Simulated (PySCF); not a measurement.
**Structure elucidation problem**

Molecular formula: C₆H₈FNSi. Simulated spectra:

1H NMR (400 MHz, computed): δ 5.15 (m, 1H), 2.20 (s, 3H), 1.98 (m, 1H), 1.58 (d, 3H).

13C{1H} NMR (computed): δ 123.9 (C), 117.0 (C), 80.4 (C), 14.0 (CH3), 12.5 (CH), 5.7 (CH3).

PySCF calculation with shielding tensors at PBE0/pcSseg-1 (GIAO) and GFN2-xTB geometry; non-relativistic, rapidly exchanging positions averaged, no solvent, single conformer.

References, each an isolated molecule treated in the same way: 1H (σref 31.72), 13C (σref 186.93) vs TMS.

Question: Which candidate is it?
A. C=C[SiH2]n1ccc(F)c1
B. FC[SiH2]c1ccccn1
C. CC#C[Si@@H](F)[C@@H](C)C#N

Answer: C. 

The formula gives 4 degrees of unsaturation (no ring in the answer). 6 carbon signals for 6 carbons: no two carbons are equivalent. Carbon types of the structure: 3 × C, 1 × CH, 2 × CH3, leaving 1 H on heteroatoms. δC 123.9: nitrile carbon; typical of a nitrile. δC 117.0, 80.4: alkyne carbon. δC 14.0: methyl carbon; saturated and bonded to C and H only. δC 12.5: sp3 CH bonded to Si, α to a nitrile. δC 5.7: propargylic methyl carbon; aliphatic region, no heteroatom directly attached.

The others: FC[SiH2]c1ccccn1 would give 6 signals for carbon-bound and other non-exchanging H, not 4; C=C[SiH2]n1ccc(F)c1 would give 7 signals for carbon-bound and other non-exchanging H, not 4.

Splittings by 19F in the carbon and heteronuclear signals aren't shown, as no couplings were computed. Shifts are as computed. Against solution values, carbons near 30 ppm lie about +3 ppm off and those near 130 ppm about +5 ppm. Of 1309 compounds with measured shifts, 239 miss one by over three times the rms of a fit or turn the order of signals round; such compounds aren't used in these exercises. Multiplicities follow the n + 1 count of equivalent neighbours, as no J values were calculated; m marks all less simple cases, F and P coupling included.

Cost: 3 timed runs behind this (PBE0/pcSseg-1 NMR shielding; inputs of 17 atoms) took 48 to 69 s of wall time each, on one thread of Arm Neoverse N1 (where recorded). Some hosts were shared with other jobs, which can slow a run.
